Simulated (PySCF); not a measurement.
PySCF input file for C4H7NSi, SMILES CC1=CN=C[SiH2]1, PBE0/def2-TZVP. Coordinates come from a B3LYP-D3(BJ)/def2-SVP optimisation. The structure was generated by enumeration, and PubChem lists no compound with its InChIKey, so it may never have been made.

```python
import numpy as np
from pyscf import gto, scf, dft, lo
from pyscf.data import radii
from pyscf.prop.polarizability import rks as pol

mol = gto.M(
    atom='''
    C    -0.01512629    2.36611353   -0.00000000
    C    -0.12968452    0.87286315    0.00000000
    C    -1.29642569    0.18693778    0.00000000
    N    -1.31781344   -1.24222569   -0.00000000
    C    -0.15198882   -1.78660038   -0.00000000
    Si    1.20883539   -0.45056215    0.00000000
    H     0.53929487    2.72741034   -0.88334065
    H    -1.00496945    2.85043400    0.00000000
    H     0.53929487    2.72741034    0.88334064
    H    -2.28235619    0.66607506   -0.00000000
    H    -0.08290675   -2.88315798   -0.00000000
    H     2.07599656   -0.46030318    1.21382273
    H     2.07599656   -0.46030319   -1.21382274
    ''',
    basis='def2-TZVP',
    charge=0,
    spin=0,
    symmetry=True,
    max_memory=1600,
    verbose=4,
)
mf = dft.RKS(mol, xc='pbe0').density_fit(auxbasis='def2-universal-jkfit')
mf.grids.level = 3
mf.conv_tol = 1e-10
mf.max_cycle = 100
mf.kernel()
mf.analyze()

# [left out here: the lines that compute and print the populations, bond orders and multipoles]
```

Output:

```
PySCF version 2.14.0

[INPUT] verbose = 4
[INPUT] num. atoms = 13
[INPUT] num. electrons = 52
[INPUT] charge = 0
[INPUT] spin (= nelec alpha-beta = 2S) = 0
[INPUT] symmetry True subgroup None
[INPUT] Mole.unit = angstrom
[INPUT] Symbol           X                Y                Z      unit          X                Y                Z       unit  Magmom
[INPUT]  1 C     -0.015126290000   2.366113530000   0.000000000000 AA   -0.028584545381   4.471306551328   0.000000000000 Bohr   0.0
[INPUT]  2 C     -0.129684520000   0.872863150000   0.000000000000 AA   -0.245068225396   1.649472297725   0.000000000000 Bohr   0.0
[INPUT]  3 C     -1.296425690000   0.186937780000   0.000000000000 AA   -2.449889494950   0.353261206534   0.000000000000 Bohr   0.0
[INPUT]  4 N     -1.317813440000  -1.242225690000   0.000000000000 AA   -2.490306484871  -2.347466338999   0.000000000000 Bohr   0.0
[INPUT]  5 C     -0.151988820000  -1.786600380000   0.000000000000 AA   -0.287217243796  -3.376185412244   0.000000000000 Bohr   0.0
[INPUT]  6 Si     1.208835390000  -0.450562150000   0.000000000000 AA    2.284367816782  -0.851439065595   0.000000000000 Bohr   0.0
[INPUT]  7 H      0.539294870000   2.727410340000  -0.883340650000 AA    1.019119604683   5.154058571907  -1.669271903195 Bohr   0.0
[INPUT]  8 H     -1.004969450000   2.850434000000   0.000000000000 AA   -1.899117024055   5.386539596148   0.000000000000 Bohr   0.0
[INPUT]  9 H      0.539294870000   2.727410340000   0.883340640000 AA    1.019119604683   5.154058571907   1.669271884298 Bohr   0.0
[INPUT] 10 H     -2.282356190000   0.666075060000   0.000000000000 AA   -4.313028117806   1.258699441803   0.000000000000 Bohr   0.0
[INPUT] 11 H     -0.082906750000  -2.883157980000   0.000000000000 AA   -0.156671051378  -5.448378956054   0.000000000000 Bohr   0.0
[INPUT] 12 H      2.075996560000  -0.460303180000   1.213822730000 AA    3.923064933939  -0.869846944466   2.293792523472 Bohr   0.0
[INPUT] 13 H      2.075996560000  -0.460303190000  -1.213822740000 AA    3.923064933939  -0.869846963364  -2.293792542369 Bohr   0.0

nuclear repulsion = 270.609375956476
point group symmetry = Cs
symmetry origin: [-2.54386215e-09 -2.18045329e-09 -7.26817734e-10]
symmetry axis x: [ 1.00000000e+00 -1.14139176e-09 -4.85576937e-10]
symmetry axis y: [-1.14139176e-09 -1.00000000e+00  1.06561550e-10]
symmetry axis z: [4.85576938e-10 1.06561520e-10 1.00000000e+00]
num. orbitals of irrep A' = 157
num. orbitals of irrep A" = 77
number of shells = 96
number of NR pGTOs = 349
number of NR cGTOs = 234
basis = def2-TZVP
ecp = {}


[settings echo left out]
init E= -501.131712437574
HOMO (A") = -0.278254341110258  LUMO (A") = -0.13625380438508  gap/eV = 3.86403
cycle= 1 E= -500.507862365967  delta_E= 0.624  |g|= 0.362  |ddm|= 2.78
HOMO (A") = -0.208415570123874  LUMO (A") = -0.038609649125612  gap/eV = 4.62065
cycle= 2 E= -500.48104270178  delta_E= 0.0268  |g|= 0.482  |ddm|= 0.746
HOMO (A") = -0.256847032564237  LUMO (A") = -0.0674393855280995  gap/eV = 5.15404
cycle= 3 E= -500.539605331711  delta_E= -0.0586  |g|= 0.114  |ddm|= 0.47
HOMO (A") = -0.259802127318205  LUMO (A") = -0.0718150740695895  gap/eV = 5.11539
cycle= 4 E= -500.542202429223  delta_E= -0.0026  |g|= 0.0463  |ddm|= 0.0871
HOMO (A") = -0.257174472444095  LUMO (A") = -0.0693547472599363  gap/eV = 5.11084
cycle= 5 E= -500.542667501194  delta_E= -0.000465  |g|= 0.0119  |ddm|= 0.0311
HOMO (A") = -0.257397372056107  LUMO (A") = -0.0691229548559376  gap/eV = 5.12321
cycle= 6 E= -500.542694028144  delta_E= -2.65e-05  |g|= 0.00581  |ddm|= 0.0118
HOMO (A") = -0.257588758784689  LUMO (A") = -0.069335824366962  gap/eV = 5.12262
cycle= 7 E= -500.542702729617  delta_E= -8.7e-06  |g|= 0.000824  |ddm|= 0.00499
HOMO (A") = -0.257493086861494  LUMO (A") = -0.0692337803141658  gap/eV = 5.12280
cycle= 8 E= -500.542702901937  delta_E= -1.72e-07  |g|= 0.000279  |ddm|= 0.000747
HOMO (A") = -0.257513216492853  LUMO (A") = -0.069242606735763  gap/eV = 5.12310
cycle= 9 E= -500.542702921753  delta_E= -1.98e-08  |g|= 5.24e-05  |ddm|= 0.000232
HOMO (A") = -0.257511871706335  LUMO (A") = -0.0692433904985625  gap/eV = 5.12305
cycle= 10 E= -500.542702922285  delta_E= -5.32e-10  |g|= 2.33e-05  |ddm|= 5.07e-05
HOMO (A") = -0.257513011144035  LUMO (A") = -0.0692427781386709  gap/eV = 5.12309
cycle= 11 E= -500.542702922421  delta_E= -1.36e-10  |g|= 7.21e-06  |ddm|= 2.16e-05
HOMO (A") = -0.257512501407104  LUMO (A") = -0.0692423716816952  gap/eV = 5.12309
cycle= 12 E= -500.542702922433  delta_E= -1.18e-11  |g|= 1.29e-06  |ddm|= 6.6e-06
HOMO (A") = -0.257512513172365  LUMO (A") = -0.0692423731332958  gap/eV = 5.12309
Extra cycle  E= -500.542702922433  delta_E= 3.41e-13  |g|= 1.53e-06  |ddm|= 2.91e-06
converged SCF energy = -500.542702922433
**** SCF Summaries ****
Total Energy =                        -500.542702922432682
Nuclear Repulsion Energy =             270.609375956475901
One-electron Energy =                -1222.565626792761577
[...]
pop of  2 C 3dxz          0.00100
pop of  2 C 3dx2-y2       0.00168
pop of  2 C 4dxy          0.00047
pop of  2 C 4dyz          0.00002
pop of  2 C 4dz^2         0.00017
pop of  2 C 4dxz          0.00010
pop of  2 C 4dx2-y2       0.00046
pop of  2 C 4f-3          0.00083
pop of  2 C 4f-2          0.00001
pop of  2 C 4f-1          0.00043
pop of  2 C 4f+0          0.00032
pop of  2 C 4f+1          0.00058
pop of  2 C 4f+2          0.00000
pop of  2 C 4f+3          0.00011
pop of  3 N 1s            1.99993
pop of  3 N 2s            1.41724
pop of  3 N 3s            0.00968
pop of  3 N 4s            0.00032
pop of  3 N 5s            0.00004
pop of  3 N 2px           1.48135
pop of  3 N 2py           1.20736
pop of  3 N 2pz           1.07717
pop of  3 N 3px           0.00815
pop of  3 N 3py           0.00617
pop of  3 N 3pz           0.00115
pop of  3 N 4px           0.00037
pop of  3 N 4py           0.00018
pop of  3 N 4pz           0.00010
pop of  3 N 3dxy          0.00212
pop of  3 N 3dyz          0.00070
pop of  3 N 3dz^2         0.00343
pop of  3 N 3dxz          0.00264
pop of  3 N 3dx2-y2       0.00343
pop of  3 N 4dxy          0.00012
pop of  3 N 4dyz          0.00004
pop of  3 N 4dz^2         0.00030
pop of  3 N 4dxz          0.00007
pop of  3 N 4dx2-y2       0.00016
pop of  3 N 4f-3          0.00067
pop of  3 N 4f-2          0.00003
pop of  3 N 4f-1          0.00014
pop of  3 N 4f+0          0.00011
pop of  3 N 4f+1          0.00022
pop of  3 N 4f+2          0.00001
pop of  3 N 4f+3          0.00012
pop of  4 C 1s            1.99991
pop of  4 C 2s            1.08233
pop of  4 C 3s            0.00446
pop of  4 C 4s            0.00149
pop of  4 C 5s            0.00018
pop of  4 C 2px           1.03810
pop of  4 C 2py           1.12697
pop of  4 C 2pz           0.90252
pop of  4 C 3px           0.00785
pop of  4 C 3py           0.00295
pop of  4 C 3pz           0.00404
pop of  4 C 4px           0.00210
pop of  4 C 4py           0.00091
pop of  4 C 4pz           0.00023
pop of  4 C 3dxy          0.00327
pop of  4 C 3dyz          0.00143
pop of  4 C 3dz^2         0.00218
pop of  4 C 3dxz          0.00104
pop of  4 C 3dx2-y2       0.00245
pop of  4 C 4dxy          0.00023
pop of  4 C 4dyz          0.00022
pop of  4 C 4dz^2         0.00025
pop of  4 C 4dxz          0.00017
pop of  4 C 4dx2-y2       0.00061
pop of  4 C 4f-3          0.00088
pop of  4 C 4f-2          0.00002
pop of  4 C 4f-1          0.00068
pop of  4 C 4f+0          0.00030
pop of  4 C 4f+1          0.00043
pop of  4 C 4f+2          0.00006
pop of  4 C 4f+3          0.00014
pop of  5 Si 1s           1.99999
pop of  5 Si 2s           1.99971
pop of  5 Si 3s           1.06526
pop of  5 Si 4s           0.00344
pop of  5 Si 5s           0.00020
pop of  5 Si 2px          1.99988
pop of  5 Si 2py          1.99988
pop of  5 Si 2pz          1.99988
pop of  5 Si 3px          0.77692
pop of  5 Si 3py          0.69447
pop of  5 Si 3pz          0.85378
pop of  5 Si 4px          0.00838
pop of  5 Si 4py          0.00621
pop of  5 Si 4pz          0.00811
pop of  5 Si 5px          0.00086
pop of  5 Si 5py          0.00082
pop of  5 Si 5pz          0.00028
pop of  5 Si 6px          0.00006
pop of  5 Si 6py          0.00005
pop of  5 Si 6pz          0.00003
pop of  5 Si 3dxy         0.00728
pop of  5 Si 3dyz         0.00595
pop of  5 Si 3dz^2        0.00600
pop of  5 Si 3dxz         0.00912
pop of  5 Si 3dx2-y2      0.00231
pop of  5 Si 4dxy         0.00173
pop of  5 Si 4dyz         0.00011
pop of  5 Si 4dz^2        0.00098
pop of  5 Si 4dxz         0.00269
pop of  5 Si 4dx2-y2      0.00160
pop of  5 Si 4f-3         0.00012
pop of  5 Si 4f-2         0.00006
pop of  5 Si 4f-1         0.00006
pop of  5 Si 4f+0         0.00017
pop of  5 Si 4f+1         0.00120
pop of  5 Si 4f+2         0.00062
pop of  5 Si 4f+3         0.00054
pop of  6 H 1s            0.86778
pop of  6 H 2s            0.00396
pop of  6 H 3s            0.00227
pop of  6 H 2px           0.00021
pop of  6 H 2py           0.00016
pop of  6 H 2pz           0.00048
pop of  7 H 1s            0.87464
pop of  7 H 2s            0.00414
pop of  7 H 3s            0.00221
pop of  7 H 2px           0.00055
pop of  7 H 2py           0.00022
pop of  7 H 2pz           0.00003
pop of  8 H 1s            0.86778
pop of  8 H 2s            0.00396
pop of  8 H 3s            0.00227
pop of  8 H 2px           0.00021
pop of  8 H 2py           0.00016
pop of  8 H 2pz           0.00048
pop of  9 H 1s            0.86820
pop of  9 H 2s            0.00565
pop of  9 H 3s            0.00273
pop of  9 H 2px           0.00081
pop of  9 H 2py           0.00027
pop of  9 H 2pz           0.00017
pop of  10 H 1s           0.86235
pop of  10 H 2s           0.00547
pop of  10 H 3s           0.00280
pop of  10 H 2px          0.00009
pop of  10 H 2py          0.00102
pop of  10 H 2pz          0.00013
pop of  11 H 1s           1.06776
pop of  11 H 2s           0.00350
pop of  11 H 3s           0.00055
pop of  11 H 2px          0.00113
pop of  11 H 2py          0.00012
pop of  11 H 2pz          0.00248
pop of  12 H 1s           1.06776
pop of  12 H 2s           0.00350
pop of  12 H 3s           0.00055
pop of  12 H 2px          0.00113
pop of  12 H 2py          0.00012
pop of  12 H 2pz          0.00248
 [note: PySCF takes these on meta-Lowdin orbitals]
 ** Mulliken atomic charges  **
charge of    0C =     -0.33529
charge of    1C =     -0.22519
charge of    2C =     -0.03657
charge of    3N =     -0.22351
charge of    4C =     -0.18837
charge of    5Si =      0.54123
charge of    6H =      0.12514
charge of    7H =      0.11821
charge of    8H =      0.12514
charge of    9H =      0.12217
charge of   10H =      0.12813
charge of   11H =     -0.07554
charge of   12H =     -0.07554
Dipole moment(X, Y, Z, Debye):  1.49719,  1.14789, -0.00000
Mulliken charges [-0.3931 -0.0404 -0.0942 -0.168  -0.1437  0.2097  0.1372  0.1285  0.1372
  0.1151  0.1329 -0.0106 -0.0106] spin [0. 0. 0. 0. 0. 0. 0. 0. 0. 0. 0. 0. 0.]
lowdin charges [-0.2943 -0.2697 -0.207   0.1129 -0.3029  0.3423  0.1328  0.1301  0.1328
  0.1363  0.1231 -0.0182 -0.0182] spin [0. 0. 0. 0. 0. 0. 0. 0. 0. 0. 0. 0. 0.]
meta_lowdin charges [-0.3353 -0.2252 -0.0366 -0.2235 -0.1884  0.5412  0.1251  0.1182  0.1251
  0.1222  0.1281 -0.0755 -0.0755] spin [0. 0. 0. 0. 0. 0. 0. 0. 0. 0. 0. 0. 0.]
IAO charges [-0.4199 -0.2797 -0.0529 -0.2529 -0.2413  0.6931  0.1537  0.1469  0.1537
  0.1519  0.1575 -0.1051 -0.1051] spin [0. 0. 0. 0. 0. 0. 0. 0. 0. 0. 0. 0. 0.]
bond order C1-C2: Mayer 0.942, Wiberg (Lowdin) 1.298
bond order C1-C3: Mayer 0.031, Wiberg (Lowdin) 0.219
bond order C2-C3: Mayer 1.785, Wiberg (Lowdin) 1.883
bond order C2-N4: Mayer -0.006, Wiberg (Lowdin) 0.173
bond order C3-N4: Mayer 1.107, Wiberg (Lowdin) 1.380
bond order C2-C5: Mayer 0.059, Wiberg (Lowdin) 0.183
bond order C3-C5: Mayer 0.021, Wiberg (Lowdin) 0.305
bond order N4-C5: Mayer 1.859, Wiberg (Lowdin) 2.222
bond order C1-Si6: Mayer 0.008, Wiberg (Lowdin) 0.117
bond order C2-Si6: Mayer 0.997, Wiberg (Lowdin) 1.020
bond order C3-Si6: Mayer 0.086, Wiberg (Lowdin) 0.315
bond order N4-Si6: Mayer 0.072, Wiberg (Lowdin) 0.255
bond order C5-Si6: Mayer 0.970, Wiberg (Lowdin) 1.065
bond order C1-H7: Mayer 0.958, Wiberg (Lowdin) 0.890
bond order C1-H8: Mayer 0.974, Wiberg (Lowdin) 0.891
bond order C1-H9: Mayer 0.958, Wiberg (Lowdin) 0.890
bond order C2-H10: Mayer -0.012, Wiberg (Lowdin) 0.101
bond order C3-H10: Mayer 0.962, Wiberg (Lowdin) 0.847
bond order C5-H11: Mayer 0.933, Wiberg (Lowdin) 0.888
bond order Si6-H12: Mayer 0.930, Wiberg (Lowdin) 0.917
bond order Si6-H13: Mayer 0.930, Wiberg (Lowdin) 0.917
dipole / D [ 1.4972  1.1479 -0.    ] traceless quadrupole (Buckingham) / D A [[-2.4913 -5.5925 -0.    ]
 [-5.5925  4.3796 -0.    ]
 [-0.     -0.     -1.8883]]
ESP charges [-0.7938  0.1464  0.0935 -0.4678  0.1036  0.1382  0.2278  0.1957  0.2278
  0.1041  0.094  -0.0347 -0.0347]
Isotropic polarizability 78.0283813986
Polarizability anisotropy 34.6575875537
```

Self-consistency was reached.
